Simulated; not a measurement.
Reaction R1 → P1, each structure at its B3LYP-D3(BJ)/def2-TZVP stationary point, reached from a drawn start; harmonic modes at that level show minima.
R1, FH7OSi2 (SMILES F.[SiH3]O[SiH3]) (charge 0, multiplicity 1):
```xyz
11

Si     1.538     0.077     0.475
O     -0.006    -0.099    -0.119
Si    -1.503     0.515     0.272
H      2.412    -0.796    -0.327
H      1.948     1.493     0.350
H      1.558    -0.320     1.900
H     -1.827     0.151     1.669
H     -2.472    -0.079    -0.665
H     -1.474     1.988     0.139
H     -0.070    -1.174    -1.478
F     -0.104    -1.754    -2.217
```
P1, FH7OSi2 (SMILES F[SiH3].O[SiH3]) (charge 0, multiplicity 1, Z-matrix in Å and degrees):
```
O
H 1 0.9605
Si 1 1.6613 2 118.77
H 3 1.4742 1 105.26 2 -178.57
H 3 1.4816 4 110.38 1 120.03
H 3 1.4819 4 110.56 5 120.29
Si 1 2.8184 2 111.52 3 143.34
F 7 1.6148 2 163.30 1 179.67
H 7 1.4729 8 106.74 2 -128.83
H 7 1.4757 9 112.68 8 -116.26
H 7 1.4758 9 112.27 10 -127.65
```

P less R. No zero-point or thermal terms. One arrangement of each flexible species, with no search for the lowest. No counterpoise correction.

Frozen-core correlation throughout.

Run with an electronic-structure code (Gaussian basis) for Hartree–Fock, density functionals and correlated methods. All values are computed, each at the level named.

Total energies in hartree:

```json
[
 {"structure": "R1", "PBE/def2-TZVPPD": "-757.943650", "r2SCAN/def2-TZVPPD": "-758.303787", "CCSD(T)/aug-cc-pV(T+d)Z": "-757.296634"},
 {"structure": "P1", "PBE/def2-TZVPPD": "-757.948792", "r2SCAN/def2-TZVPPD": "-758.309877", "CCSD(T)/aug-cc-pV(T+d)Z": "-757.301191"}
]
```

Q: Work out the reaction energy at each level in meV (1 hartree = 27211.38625 meV), and say how far PBE/def2-TZVPPD lies from CCSD(T)/aug-cc-pV(T+d)Z.

A: 
- PBE/def2-TZVPPD: (-757.948792) − (-757.943650) = -0.005142 hartree = -139.9 meV
- r2SCAN/def2-TZVPPD: (-758.309877) − (-758.303787) = -0.006090 hartree = -165.7 meV
- CCSD(T)/aug-cc-pV(T+d)Z: (-757.301191) − (-757.296634) = -0.004557 hartree = -124.0 meV
PBE/def2-TZVPPD less CCSD(T)/aug-cc-pV(T+d)Z: -15.9 meV. CCSD(T)/aug-cc-pV(T+d)Z is the level counted from, the highest shown, and no exact or measured value.

The program is a first-principles code.
